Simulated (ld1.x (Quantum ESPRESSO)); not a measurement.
PBE PAW dataset for Os, scalar-relativistic all-electron reference.

```
Element                 : Os (Z = 76)
Generator               : ld1.x (Quantum ESPRESSO) 7.5
Type                    : PAW
Functional              : PBE
Relativity              : scalar-relativistic
Frozen core             : [Kr] 4d10 4f14
Valence charge          : 16
Reference configuration : 5s2 5p6 5d5 6s0 6p0 (charge +3)
Partial waves           : 5s (bound): rcut 1.25, rcutus 1.35 bohr; 6s (bound, empty): rcut 1.25, rcutus 1.35 bohr; 5p (bound): rcut 1.50, rcutus 1.60 bohr; 6p (bound, empty): rcut 1.50, rcutus 1.60 bohr; 5d (bound): rcut 1.55, rcutus 2.05 bohr; 5d channel at -0.7 Ry: rcut 1.55, rcutus 2.05 bohr
Local potential         : all-electron potential smoothed inside 1.85 bohr (lloc = -1)
Core correction         : a·sin(br)/r model core inside 1.05 bohr
Augmentation charge     : PSQ, inside the norm-conserving radii
```

Does this generation succeed?

No. ld1.x (Quantum ESPRESSO) 7.5 stopped with "new_paw_hamiltonian: negative rho": the spherical valence density built from the smooth waves and the augmentation charge turned negative at some radius.

The run behind this lasted 0.22 s of wall time on one thread (processor not recorded).
